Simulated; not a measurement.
```yaml
crystal:
  periodic: [false, false, false]
  atoms:
    - {symbol: C, position_ang: [4.559546, -0.595163, -0.250077]}
    - {symbol: C, position_ang: [3.116598, -0.248685, -0.550779]}
    - {symbol: O, position_ang: [2.821422, 0.823118, -1.141736]}
    - {symbol: S, position_ang: [2.115568, -0.764398, 1.047696]}
    - {symbol: C, position_ang: [0.437499, -0.303471, 0.501061]}
    - {symbol: C, position_ang: [0.141072, -0.813702, -0.915575]}
    - {symbol: C, position_ang: [-1.284240, -0.430541, -1.327667]}
    - {symbol: C, position_ang: [-1.424799, 1.094834, -1.307846]}
    - {symbol: C, position_ang: [-1.146169, 1.614840, 0.105647]}
    - {symbol: C, position_ang: [-2.150759, 0.994297, 1.081661]}
    - {symbol: C, position_ang: [-2.005238, -0.531288, 1.064585]}
    - {symbol: C, position_ang: [-2.289838, -1.046302, -0.350028]}
    - {symbol: C, position_ang: [-0.578216, -0.920304, 1.469816]}
    - {symbol: C, position_ang: [0.275626, 1.224110, 0.522630]}
    - {symbol: H, position_ang: [4.650116, -1.600691, 0.195138]}
    - {symbol: H, position_ang: [5.133609, -0.566421, -1.194059]}
    - {symbol: H, position_ang: [5.050675, 0.132467, 0.438256]}
    - {symbol: H, position_ang: [0.274969, -1.908983, -0.938454]}
    - {symbol: H, position_ang: [0.883838, -0.371036, -1.596097]}
    - {symbol: H, position_ang: [-1.486608, -0.804616, -2.347861]}
    - {symbol: H, position_ang: [-0.708229, 1.542707, -2.016079]}
    - {symbol: H, position_ang: [-2.440601, 1.390141, -1.632434]}
    - {symbol: H, position_ang: [-1.248581, 2.715190, 0.119965]}
    - {symbol: H, position_ang: [-3.184387, 1.278610, 0.808381]}
    - {symbol: H, position_ang: [-1.968880, 1.377799, 2.101203]}
    - {symbol: H, position_ang: [-2.725832, -0.979155, 1.773441]}
    - {symbol: H, position_ang: [-2.208820, -2.147471, -0.372030]}
    - {symbol: H, position_ang: [-3.324747, -0.791480, -0.646446]}
    - {symbol: H, position_ang: [-0.357246, -0.574896, 2.495167]}
    - {symbol: H, position_ang: [-0.460945, -2.018051, 1.470639]}
    - {symbol: H, position_ang: [0.493645, 1.585143, 1.542874]}
    - {symbol: H, position_ang: [1.039949, 1.643408, -0.150974]}
basis:
  gaussian: {orbitals: def2-TZVP, initial_orbitals: start.molden}
total_charge: -1
magnetization: {spin_polarized: true, initial_magnetization: 1}
hamiltonian: {xc: pbe0, dispersion: d4}
scf: {omitted_lower_state_checks: [starts]}
output: {orbitals: {seedname: orbitals}}
```

The file start.molden holds the orbitals of an earlier run on this structure, at another level or in another basis.

```sh
$ dft run in.yaml --threads 4 --pin off --events-out ev --progress --plain --max-ram 6963MiB
```

Does this run fit into the memory that it is given?

No. It has 548 basis functions, and the program plans for 10 GiB where 7 GiB are given.

Timing: the PBE0-D4/def2-TZVP single point behind this (32 atoms in its input) lasted 22 s of wall time on 4 threads of Arm Neoverse V2. The host was shared with other jobs. The program was a development build.
